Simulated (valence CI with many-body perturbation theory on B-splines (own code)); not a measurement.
Rf XLII in brief

Computed by configuration interaction combined with many-body perturbation theory (CI+MBPT): three valence electrons over a frozen Dirac-Fock core [Kr] 4d10 4f14, radial functions for each j: 9 s, 9 p, 8 d, 6 f, 3 g, 1 h, with the one-electron correlation potential Σ1 (screened to all orders), the two-electron term Σ2, the three-electron term Σ3, Breit, model QED; selected single and double excitations, second order for the rest, scaled by the run's own slope (own B-spline code, finite nucleus).

The last digits are not significant, and no measured levels were compared; by estimate large intervals hold to a few tenths of a per cent, small ones and those within an open d or f shell to about a per cent. The list stops below the first excitations out of the core. The start configuration was taken from a lighter ion of the sequence.

Levels are named by their leading jj configuration (3d3/2^4 stands for four electrons in 3d with j = 3/2), which in mixed levels can hold well under half, so a name can repeat and another be missing.

Rates and lifetimes use the calculated energies. Strong lines usually hold to 10 to 20 %, long lifetimes can be off by a factor of two.

(1) What is the ground level?

(2) Among levels below 2442500 cm⁻¹, which E1 lines absorb most strongly from the ground level?

(3) Where does the other parity begin?

(4) What is the ionisation energy?

(5) How well does LS coupling describe the low levels?

(6) Name the longest-lived excited levels whose lifetime is computed, and their main decay.

## Answers

(1) (5s^2 5p1/2) J=1/2, composition 100 % 5s²5p ²P°, g = 0.660.

(2) to (5s 5p1/2 5p3/2) J=3/2 at 4.701 nm, f = 0.851; to (5s 5p1/2 5p3/2) J=1/2 at 4.689 nm, f = 0.648; to (5s 5p1/2^2) J=1/2 at 13.17 nm, f = 0.128.

(3) At (5s 5p1/2^2) J=1/2, 759350 cm⁻¹.

(4) 1709.9 eV.

(5) Among the lowest 7 levels the leading LS term, summed over configurations, holds 76 % on average. For single configurations the figures are 76 % in LS and 99 % in jj coupling. Terms mix most in the J = 1/2 level at 759350 cm⁻¹, where the leading one holds 50 %.

(6) (5s^2 5p3/2) J=3/2 at 1332300 cm⁻¹ lives 14.7 ns, mostly by E1 to (5s 5p1/2^2) J=1/2.

Cost: the calculation behind this needed 75 s on one thread of Arm Neoverse V2. The host was shared with other jobs.
